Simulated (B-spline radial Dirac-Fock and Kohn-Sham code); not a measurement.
**Es³⁺: non-radiative channels of the M3 vacancy**

System: einsteinium as Es³⁺, [Rn] 5f10, inside a Watson sphere of charge -3 and radius 1.6 Å (a model of the Madelung potential; inside it an electron's potential energy is raised by 27.0 eV).

Calculated with an atomic code on a B-spline grid, using independent-particle rates on relativistic LDA orbitals of the hole state (multipoles up to L = 3, Coulomb Auger matrix elements, transition energies from Dirac-Fock). Kinetic energies are configuration averages from the vacuum level; the two-hole energies are estimated from single-hole states.

| transition | kinetic energy (eV) | width (meV) | share (%) |
| --- | --- | --- | --- |
| M3-M4N7 | 41.70 | 62.5 | 0.5 |
| M3-M5N6 | 272.3 | 2910 | 24.8 |
| M3-M5N7 | 291.9 | 3540 | 30.2 |
| M3-M4O3 | 346.4 | 148 | 1.3 |
| M3-M5O1 | 420.9 | 343 | 2.9 |
| M3-M5O2 | 502.9 | 375 | 3.2 |
| M3-M5O3 | 594.9 | 347 | 3.0 |
| M3-M5O4 | 717.6 | 119 | 1.0 |
| M3-M5O5 | 732.0 | 180 | 1.5 |
| M3-M5P1 | 812.4 | 67.6 | 0.6 |
| M3-M5P2 | 840.3 | 63.5 | 0.5 |
| M3-M5O6 | 866.8 | 152 | 1.3 |
| M3-M5O7 | 869.0 | 172 | 1.5 |
| M3-N1N3 | 1994.6 | 90.4 | 0.8 |
| M3-N2N3 | 2184.9 | 118 | 1.0 |
| M3-N3N3 | 2539.6 | 142 | 1.2 |
| M3-N3N4 | 2846.2 | 217 | 1.9 |
| M3-N3N5 | 2913.0 | 277 | 2.4 |
| M3-N2N7 | 2974.5 | 76.1 | 0.7 |
| M3-N3N6 | 3313.9 | 217 | 1.9 |
| M3-N3N7 | 3331.9 | 247 | 2.1 |
| M3-N4N7 | 3637.0 | 70.9 | 0.6 |
| M3-N6N7 | 4104.6 | 264 | 2.3 |
| M3-N7N7 | 4122.7 | 105 | 0.9 |

Coster-Kronig rates are the weakest part of this model and often come out 1.5 to 2.5 times too large. The listed channels hold 88 % of the non-radiative rate. Summed by principal shells, of 11.7 eV in all: MMN 56.1 %, MNN 18.5 %, MMO 17.5 %, MNO 5.1 %, MMP 1.9 %, MNP 0.4 %.
